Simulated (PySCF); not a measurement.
**Two-component Hartree-Fock for Es⁵⁴⁺ (einsteinium, charge +54)**

Start: [Kr] 4d9; 4d3/2 filled at m_j = -3/2, -1/2, +1/2, +3/2; 4d5/2 filled at m_j = -3/2, -1/2, +1/2, +3/2, +5/2. Calculated with PySCF 2.14 in an even-tempered Gaussian basis (16 s from 8.6 bohr⁻², ratio 2.8; 14 p from 11 bohr⁻², ratio 2.8; 9 d from 11 bohr⁻², ratio 2.8; 3 f from 48 bohr⁻², ratio 3): generalised Hartree-Fock with the X2C-1e Hamiltonian and a Gaussian nucleus; one run each with spin-orbit coupling (SO) switched off, then screened by Boettger's factors.

```json
{"spinor shell": "1s1/2", "electrons": "2", "ε, spin-free (eV)": "-142135.0", "ε, screened SO (eV)": "-142007.4", "weight of nominal j (screened SO)": "1.000", "rms radius, screened SO (bohr)": "0.0136"}
{"spinor shell": "2s1/2", "electrons": "2", "ε, spin-free (eV)": "-29793.9", "ε, screened SO (eV)": "-29752.9", "weight of nominal j (screened SO)": "1.000", "rms radius, screened SO (bohr)": "0.0552"}
{"spinor shell": "2p1/2", "electrons": "2", "ε, spin-free (eV)": "-24682.7", "ε, screened SO (eV)": "-28837.9", "weight of nominal j (screened SO)": "1.000", "rms radius, screened SO (bohr)": "0.0459"}
{"spinor shell": "2p3/2", "electrons": "4", "ε, spin-free (eV)": "-24682.7", "ε, screened SO (eV)": "-23294.4", "weight of nominal j (screened SO)": "1.000", "rms radius, screened SO (bohr)": "0.0564"}
{"spinor shell": "3s1/2", "electrons": "2", "ε, spin-free (eV)": "-9809.1", "ε, screened SO (eV)": "-9795.5", "weight of nominal j (screened SO)": "1.000", "rms radius, screened SO (bohr)": "0.140"}
{"spinor shell": "3p1/2", "electrons": "2", "ε, spin-free (eV)": "-8386.4", "ε, screened SO (eV)": "-9382.7", "weight of nominal j (screened SO)": "1.000", "rms radius, screened SO (bohr)": "0.133"}
{"spinor shell": "3p3/2", "electrons": "4", "ε, spin-free (eV)": "-8386.4", "ε, screened SO (eV)": "-8039.9", "weight of nominal j (screened SO)": "1.000", "rms radius, screened SO (bohr)": "0.153"}
{"spinor shell": "3d3/2", "electrons": "4", "ε, spin-free (eV)": "-7268.1", "ε, screened SO (eV)": "-7421.4", "weight of nominal j (screened SO)": "1.000", "rms radius, screened SO (bohr)": "0.131"}
{"spinor shell": "3d5/2", "electrons": "6", "ε, spin-free (eV)": "-7268.1", "ε, screened SO (eV)": "-7158.1", "weight of nominal j (screened SO)": "1.000", "rms radius, screened SO (bohr)": "0.136"}
{"spinor shell": "4s1/2", "electrons": "2", "ε, spin-free (eV)": "-4362.5", "ε, screened SO (eV)": "-4357.7", "weight of nominal j (screened SO)": "1.000", "rms radius, screened SO (bohr)": "0.290"}
{"spinor shell": "4p1/2", "electrons": "2", "ε, spin-free (eV)": "-3846.2", "ε, screened SO (eV)": "-4173.8", "weight of nominal j (screened SO)": "1.000", "rms radius, screened SO (bohr)": "0.287"}
{"spinor shell": "4p3/2", "electrons": "4", "ε, spin-free (eV)": "-3846.2", "ε, screened SO (eV)": "-3729.9", "weight of nominal j (screened SO)": "1.000", "rms radius, screened SO (bohr)": "0.324"}
{"spinor shell": "4d3/2", "electrons": "4", "ε, spin-free (eV)": "-3409.3", "ε, screened SO (eV)": "-3458.8", "weight of nominal j (screened SO)": "0.999", "rms radius, screened SO (bohr)": "0.305"}
{"spinor shell": "4d5/2", "electrons": "5", "ε, spin-free (eV)": "-3409.3", "ε, screened SO (eV)": "-3373.3", "weight of nominal j (screened SO)": "0.999", "rms radius, screened SO (bohr)": "0.314"}
```

```tsv
quantity	spin-free	screened SO
E (hartree)	-31664.20131	-31808.60346
M_J	5/2	5/2
⟨J²⟩	8.750	8.750
⟨L²⟩	6.000	6.335
⟨S²⟩	0.750	1.086
```

Each row is a mean over spinors that exchange with the open shell spreads, by up to 20.446 eV (4p3/2).

Breit and QED terms are absent; they matter most for the inner s and p1/2 levels.

Densities and radii are taken from the X2C orbitals without a picture-change correction, which distorts them close to the nucleus.

Without spin-orbit coupling the j labels of p, d and f shells carry no meaning; the spin-free column gives the mean over the occupied spinors of each nl shell.
